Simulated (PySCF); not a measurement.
CH₄Cl₂GeO. Atoms are numbered in the order given.

```xyz
9

C      1.1933     1.7563     0.0000
Ge    -0.0613     0.2877     0.0000
O     -1.7037     0.9401     0.0000
Cl     0.1925    -0.9888     1.7384
Cl     0.1925    -0.9888    -1.7384
H      1.0294     2.3661    -0.8996
H      2.2180     1.3612     0.0000
H      1.0294     2.3661     0.8996
H     -2.3897     0.2579     0.0000
```

Coordinates come from a B3LYP-D3(BJ)/def2-SVP optimisation. This is a generated structure with no PubChem entry under its InChIKey; it may be hypothetical. The values are those of a single conformer.

The numbers are results of r2SCAN/def2-TZVP in PySCF, not measurements.

ESP charges are fitted to the potential on shells at 1.4 to 2.0 van der Waals radii. Atomic charges (e):

```json
[
 {"atom": "C1", "meta-Löwdin": "-0.57", "Mulliken": "-0.39", "Löwdin": "-0.46", "ESP fit": "-0.56", "IAO": "-0.70"},
 {"atom": "Ge2", "meta-Löwdin": "1.08", "Mulliken": "0.77", "Löwdin": "-0.11", "ESP fit": "0.48", "IAO": "1.16"},
 {"atom": "O3", "meta-Löwdin": "-0.71", "Mulliken": "-0.54", "Löwdin": "-0.21", "ESP fit": "-0.54", "IAO": "-0.74"},
 {"atom": "Cl4", "meta-Löwdin": "-0.31", "Mulliken": "-0.31", "Löwdin": "0.10", "ESP fit": "-0.18", "IAO": "-0.32"},
 {"atom": "Cl5", "meta-Löwdin": "-0.31", "Mulliken": "-0.31", "Löwdin": "0.10", "ESP fit": "-0.18", "IAO": "-0.32"},
 {"atom": "H6", "meta-Löwdin": "0.15", "Mulliken": "0.15", "Löwdin": "0.14", "ESP fit": "0.21", "IAO": "0.18"},
 {"atom": "H7", "meta-Löwdin": "0.15", "Mulliken": "0.15", "Löwdin": "0.14", "ESP fit": "0.18", "IAO": "0.18"},
 {"atom": "H8", "meta-Löwdin": "0.15", "Mulliken": "0.15", "Löwdin": "0.14", "ESP fit": "0.21", "IAO": "0.18"},
 {"atom": "H9", "meta-Löwdin": "0.35", "Mulliken": "0.33", "Löwdin": "0.17", "ESP fit": "0.39", "IAO": "0.37"}
]
```
